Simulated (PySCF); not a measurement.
# NMR data sheet: C$_{3}$H$_{8}$O$_{2}$Si

| Property | Result |
| --- | --- |
| Formula | C3H8O2Si |
| SMILES | C1CO[SiH2]OC1 |
| InChI | InChI=1S/C3H8O2Si/c1-2-4-6-5-3-1/h1-3,6H2 |
| Point group of the computed structure | Cs |
| Degrees of unsaturation | 1 |
| Carbon signals | 2 |
| Proton signals | 3 |

Numbering as in the mapped SMILES `[CH2:1]1[CH2:2][O:3][SiH2:4][O:5][CH2:6]1`; H(Xn) means a hydrogen on atom n.

PySCF 2.14 calculation with geometry: GFN2-xTB and σ from GIAO-PBE0/pcSseg-1; non-relativistic, isolated molecule, one computed conformer, rapidly exchanging positions averaged.

δ = σ(ref) − σ, references computed at the same level: TMS for 1H (σref 31.72) and 13C (σref 186.93) and 29Si (σref 349.16); 17O (σref 336.08) vs H2O.

| carbon | δC, type | δH (multiplicity) | HMBC from (2–3 bonds) | span of the C tensor (ppm) |
| --- | --- | --- | --- | --- |
| C1 | 36.7, CH2 | 1.78 (m) | H(C2)/H(C6) | 20 |
| C2/C6 | 67.1, CH2 | 4.39 (m) | H(Si4), H(C2)/H(C6), H(C1) | 52 |

Other nuclei:
```tsv
atoms	nucleus	environment	δ (ppm)	σ (ppm)
H(Si4)	1H	hydrogen on a silicon bonded to 2 O, in a 6-membered ring	4.98	26.74
Si4	29Si	silicon bonded to 2 O, 2 H, in a 6-membered ring	-32.7	381.8
O3/O5	17O	oxygen bonded to C, Si, in a 6-membered ring	34.3	301.8
```

1. Carbon types of the structure: 3 × CH2, leaving 2 H on heteroatoms.
2. δC 67.1: sp3 CH2 bonded to O; pulled downfield by the heteroatom.
3. δC 36.7: sp3 CH2 in a ring; aliphatic region, no heteroatom directly attached.
4. δH 4.98: hydrogen on a silicon bonded to 2 O, in a 6-membered ring.
5. δH 4.39: hydrogen on an sp3 CH2 bonded to O; its carbon carries O, hence the downfield position.
6. δH 1.78: hydrogen on an sp3 CH2 in a ring.

Shifts are as computed. Against solution values, carbons near 30 ppm lie about +3 ppm off and those near 130 ppm about +5 ppm. Of 1211 compounds with measured shifts, 218 miss one by over three times the rms of a fit or turn the order of signals round; such compounds aren't used in these exercises. Experimental scales use liquid or dissolved standards, which lie at an offset from isolated H2O (liquid H2O: subtract about 36 ppm). Multiplicities follow the n + 1 count of equivalent neighbours, as no J values were calculated; m marks all less simple cases, F and P coupling included.

Time and hardware: the PBE0/pcSseg-1 NMR shielding run behind this (14 atoms in its input) took 14 s of wall time on one thread (processor not recorded).
